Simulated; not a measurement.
Consider the ligand exchange at the Si–C bond: `B[SiH](F)CC=N` + NH₃ → `B[SiH](N)F` + `CC=N`.

Calculated with an electronic-structure code (gas phase, PBE0-D4/def2-TZVP geometries, no zero-point term in ΔE). CBS: MP2 limit from def2 TZ/QZ plus the TZ coupled-cluster correction, frozen cores. This one scheme is used for every species. Functionals use def2-TZVPP. B3LYP here is the variant with VWN-RPA as its local correlation; programs differ in this. Each species was taken in one conformer, which may not be the lowest.

(1) Is it downhill or uphill in electronic energy at CCSD(T)/CBS, and by how much? (An estimate is asked.)

(2) What do these levels give: PBE-D4, B3LYP-D4, ωB97X-V, r2SCAN, PBE0, B3LYP, MP2/def2-TZVPP, CCSD/def2-TZVPP, HF/def2-QZVPP, SCS-MP2/def2-QZVPP, HF/CBS(def2), MP2/CBS(def2)? (Best estimate.)

Largest T1 diagnostic among the species: 0.012.

Answers

(1) Computed: Downhill: ΔE = -63.7 kJ/mol.

(2) Computed: PBE-D4 -58.4, B3LYP-D4 -65.7, ωB97X-V -65.4, r2SCAN -64.4, PBE0 -63.7, B3LYP -71.1, MP2/def2-TZVPP -63.6, CCSD/def2-TZVPP -65.9, HF/def2-QZVPP -78.9, SCS-MP2/def2-QZVPP -66.9, HF/CBS(def2) -79.0, MP2/CBS(def2) -63.7 kJ/mol.

In def2-TZVPP, CCSD(T) changes the Hartree–Fock value by +14.7 kJ/mol (the triples alone add +2.2 kJ/mol) and MP2 changes it by +14.7 kJ/mol. The D4 term adds +5.4 kJ/mol with B3LYP and +3.4 kJ/mol with PBE0; it sums over pairs of atoms, weighted by their polarisabilities, and B3LYP, whose exchange is more repulsive, gets the larger term.

Wall times of runs on species here (4 to 13 atoms): PBE-D4/def2-TZVPP single point (4 runs), 1.1 to 2.9 s each; wB97X-V/def2-TZVPP single point (4 runs), 1.9 to 8.5 s each; MP2/def2-QZVPP single point (3 runs), 6.5 to 27 s each; PBE0-D4/def2-TZVP relaxation (4 runs), 2.4 to 51 s each. They ran on 2 to 4 threads of various AMD EPYC, Arm Neoverse and Intel Xeon processors (where recorded). Some hosts were shared with other jobs. The program was a development build.
